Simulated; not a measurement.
## Nudged elastic band run: BClFH₃O

The input (input.yaml):

```yaml
crystal:
  periodic: [false, false, false]
  atoms:
    - { symbol: B, position_ang: [0.046958, 0.060025, 0.22625] }
    - { symbol: H, position_ang: [0.402607, 0.829294, 1.08916] }
    - { symbol: Cl, position_ang: [1.201332, -0.130109, -1.219061] }
    - { symbol: F, position_ang: [-1.279245, 0.029215, -0.105504] }
    - { symbol: O, position_ang: [0.236784, -1.528238, 0.963115] }
    - { symbol: H, position_ang: [0.793732, -1.988015, 0.288603] }
    - { symbol: H, position_ang: [-0.657066, -1.933172, 0.888235] }
basis:
  gaussian: { orbitals: def2-SVP }
hamiltonian:
  xc: blyp
  dispersion: d4
neb:
  order_check: false
  images: 5
  f_tol: 0.05
  max_iterations: 60
  final_atoms:
    - { symbol: B, position_ang: [0.13056421, -0.71167382, -0.61703265] }
    - { symbol: H, position_ang: [-0.10875293, 0.50140487, 2.26601048] }
    - { symbol: Cl, position_ang: [1.35649845, 0.41768112, -1.21531707] }
    - { symbol: F, position_ang: [-1.16463227, -0.38499411, -0.73165454] }
    - { symbol: O, position_ang: [0.51922705, -1.88300869, -0.0554976] }
    - { symbol: H, position_ang: [-0.24318355, -2.42770801, 0.22278766] }
    - { symbol: H, position_ang: [0.25538104, -0.17270135, 2.26150171] }
  initial_path:
    images:
      - { positions_ang: [[0.046958, 0.060025, 0.22625], [0.402607, 0.829294, 1.08916], [1.201332, -0.130109, -1.219061], [-1.279245, 0.029215, -0.105504], [0.236784, -1.528238, 0.963115], [0.793732, -1.988015, 0.288603], [-0.657066, -1.933172, 0.888235]] }
      - { positions_ang: [[-0.00323047, 0.02931851, 0.14606179], [0.29181341, 0.57090612, 1.23057717], [1.26182115, -0.06104121, -1.18840101], [-1.28863975, -0.04168517, -0.24836757], [0.31793455, -1.531442, 0.82466636], [0.48762969, -2.08451403, 0.26581629], [-0.32222658, -1.54254221, 1.10044497]] }
      - { positions_ang: [[-0.05341894, -0.00138799, 0.06587358], [0.18101982, 0.31251824, 1.37199434], [1.32231031, 0.00802658, -1.15774102], [-1.2980345, -0.11258534, -0.39123114], [0.3990851, -1.534646, 0.68621772], [0.18152737, -2.18101306, 0.24302959], [0.01261284, -1.15191243, 1.31265493]] }
      - { positions_ang: [[-0.10360741, -0.03209448, -0.01431463], [0.07022623, 0.05413036, 1.5134115], [1.38279946, 0.07709436, -1.12708103], [-1.30742926, -0.18348551, -0.53409471], [0.48023565, -1.53785, 0.54776908], [-0.12457494, -2.27751209, 0.22024288], [0.34745226, -0.76128264, 1.5248649]] }
      - { positions_ang: [[-0.0255502, -0.25862093, -0.21522064], [0.01056651, 0.20322186, 1.76427783], [1.37403246, 0.19062328, -1.15649304], [-1.25983026, -0.25065504, -0.59994798], [0.49323278, -1.6529029, 0.34668018], [-0.16411114, -2.3275774, 0.22109114], [0.31676185, -0.56508888, 1.7704105]] }
      - { positions_ang: [[0.052507, -0.48514738, -0.41612664], [-0.04909321, 0.35231337, 2.01514416], [1.36526546, 0.3041522, -1.18590505], [-1.21223127, -0.31782458, -0.66580126], [0.50622992, -1.76795579, 0.14559129], [-0.20364735, -2.37764271, 0.2219394], [0.28607145, -0.36889511, 2.01595611]] }
      - { positions_ang: [[0.13056421, -0.71167382, -0.61703265], [-0.10875293, 0.50140487, 2.26601048], [1.35649845, 0.41768112, -1.21531707], [-1.16463227, -0.38499411, -0.73165454], [0.51922705, -1.88300869, -0.0554976], [-0.24318355, -2.42770801, 0.22278766], [0.25538104, -0.17270135, 2.26150171]] }
```

Command:

```bash
$ dft run input.yaml --threads 1 --pin off --max-ram 2048MiB --backend cpu --events-out ev --progress --plain --runs-dir out
```

Output, in part (warnings, iteration lines, the closing report on the highest movable image, with atoms numbered from 0):

```
NEB end point (image 0): max|allowed force component| = 1.844e-2 eV/Å (the criterion of neb.relax_end_points is 1.000e-2)
NEB end point (image 6): max|allowed force component| = 2.894e-2 eV/Å (the criterion of neb.relax_end_points is 1.000e-2)
NEB iter   1: max|band force component| = 3.303e1 eV/Å  barrier→ = 5.4240 eV  barrier← = 6.2715 eV  Δτ_max = 0.1995 Å  (182 SCF iters)
NEB iter   2: max|band force component| = 4.258e0 eV/Å  barrier→ = 1.5022 eV  barrier← = 2.3497 eV  Δτ_max = 0.2000 Å  (166 SCF iters)
NEB iter   3: max|band force component| = 7.407e0 eV/Å  barrier→ = 1.2200 eV  barrier← = 2.0674 eV  Δτ_max = 0.0994 Å  (147 SCF iters)
NEB iter   4: max|band force component| = 1.252e0 eV/Å  barrier→ = 1.1680 eV  barrier← = 2.0155 eV  Δτ_max = 0.1997 Å  (151 SCF iters)
NEB iter   5: max|band force component| = 1.349e0 eV/Å  barrier→ = 0.7491 eV  barrier← = 1.5965 eV  Δτ_max = 0.1007 Å  (144 SCF iters)
NEB iter   6: max|band force component| = 9.405e-1 eV/Å  barrier→ = 0.5808 eV  barrier← = 1.4282 eV  Δτ_max = 0.0984 Å  (136 SCF iters)
NEB iter   7: max|band force component| = 1.072e0 eV/Å  barrier→ = 0.4597 eV  barrier← = 1.3071 eV  Δτ_max = 0.0494 Å  (138 SCF iters)
NEB iter   8: max|band force component| = 2.212e0 eV/Å  barrier→ = 0.4837 eV  barrier← = 1.3311 eV  CI = image 4  Δτ_max = 0.1000 Å  (137 SCF iters)
NEB iter   9: max|band force component| = 1.655e0 eV/Å  barrier→ = 0.7323 eV  barrier← = 1.5798 eV  CI = image 4  Δτ_max = 0.2000 Å  (145 SCF iters)
NEB iter  10: max|band force component| = 1.641e0 eV/Å  barrier→ = 1.1396 eV  barrier← = 1.9871 eV  CI = image 4  Δτ_max = 0.1888 Å  (140 SCF iters)
NEB iter  11: max|band force component| = 1.570e0 eV/Å  barrier→ = 1.1845 eV  barrier← = 2.0320 eV  CI = image 4  Δτ_max = 0.1337 Å  (145 SCF iters)
NEB iter  12: max|band force component| = 3.343e0 eV/Å  barrier→ = 1.1961 eV  barrier← = 2.0435 eV  CI = image 4  Δτ_max = 0.0661 Å  (143 SCF iters)
NEB iter  13: max|band force component| = 1.233e0 eV/Å  barrier→ = 1.0453 eV  barrier← = 1.8927 eV  CI = image 4  Δτ_max = 0.0868 Å  (138 SCF iters)
NEB iter  14: max|band force component| = 5.440e-1 eV/Å  barrier→ = 1.0834 eV  barrier← = 1.9308 eV  CI = image 4  Δτ_max = 0.0501 Å  (136 SCF iters)
NEB iter  15: max|band force component| = 1.948e-1 eV/Å  barrier→ = 1.0620 eV  barrier← = 1.9094 eV  CI = image 4  Δτ_max = 0.0140 Å  (136 SCF iters)
NEB iter  16: max|band force component| = 1.678e-1 eV/Å  barrier→ = 1.0586 eV  barrier← = 1.9061 eV  CI = image 4  Δτ_max = 0.0057 Å  (127 SCF iters)
NEB iter  17: max|band force component| = 8.536e-2 eV/Å  barrier→ = 1.0579 eV  barrier← = 1.9054 eV  CI = image 4  Δτ_max = 0.0069 Å  (117 SCF iters)
NEB iter  18: max|band force component| = 3.294e-2 eV/Å  barrier→ = 1.0575 eV  barrier← = 1.9049 eV  CI = image 4  Δτ_max = 0.0000 Å  (253 SCF iters)
Total energy: -18004.24992682 eV, -661.6439810916 hartree
Atom 0 at     0.070667    -0.295524    -0.009120 Å, force     0.016249     0.014521    -0.029940 eV/Å
Atom 1 at     0.080161     0.220184     1.289384 Å, force     0.001285    -0.006937     0.003756 eV/Å
Atom 2 at     1.359339     0.529367    -0.957927 Å, force    -0.006052    -0.003704    -0.001214 eV/Å
Atom 3 at    -1.200933    -0.272739    -0.482728 Å, force    -0.000028    -0.008233     0.006118 eV/Å
Atom 4 at     0.478669    -1.727393     0.487268 Å, force    -0.016466     0.016848     0.011910 eV/Å
Atom 5 at    -0.324645    -2.291745     0.450790 Å, force     0.003344    -0.003012    -0.009116 eV/Å
Atom 6 at     0.281844    -0.823151     1.353131 Å, force     0.001667    -0.009484     0.018487 eV/Å
Dipole moment:    -0.211626    -0.389154     0.416382 e Å
```

The run converged. Neighbouring images differ by up to 1.7 eV, so the band resolves the path poorly. A vibrational analysis at the climbing image gives one clearly imaginary mode, 1329i cm⁻¹: a first-order saddle point. The orbitals stay closed-shell, which can raise the energy where a bond breaks towards radicals; this wasn't checked here.

Final band (atoms are numbered from 1 in the order of the input):

```json
{"image": "0", "path coordinate (Å)": "0.00", "energy (eV)": "0.00", "B1–H2 (Å)": "1.21", "O5–H7 (Å)": "0.98", "H2–H7 (Å)": "2.97"}
{"image": "1", "path coordinate (Å)": "0.76", "energy (eV)": "0.04", "B1–H2 (Å)": "1.21", "O5–H7 (Å)": "0.98", "H2–H7 (Å)": "2.70"}
{"image": "2", "path coordinate (Å)": "1.52", "energy (eV)": "0.09", "B1–H2 (Å)": "1.22", "O5–H7 (Å)": "0.98", "H2–H7 (Å)": "2.40"}
{"image": "3", "path coordinate (Å)": "2.29", "energy (eV)": "0.17", "B1–H2 (Å)": "1.23", "O5–H7 (Å)": "0.98", "H2–H7 (Å)": "1.96"}
{"image": "4", "path coordinate (Å)": "3.05", "energy (eV)": "1.06", "B1–H2 (Å)": "1.40", "O5–H7 (Å)": "1.27", "H2–H7 (Å)": "1.06"}
{"image": "5", "path coordinate (Å)": "4.01", "energy (eV)": "-0.65", "B1–H2 (Å)": "2.29", "O5–H7 (Å)": "2.18", "H2–H7 (Å)": "0.77"}
{"image": "6", "path coordinate (Å)": "4.97", "energy (eV)": "-0.85", "B1–H2 (Å)": "3.14", "O5–H7 (Å)": "2.89", "H2–H7 (Å)": "0.77"}
```

The run took 3 min on 1 thread of Arm Neoverse V1 (shared host), peak memory 0.15 GiB.
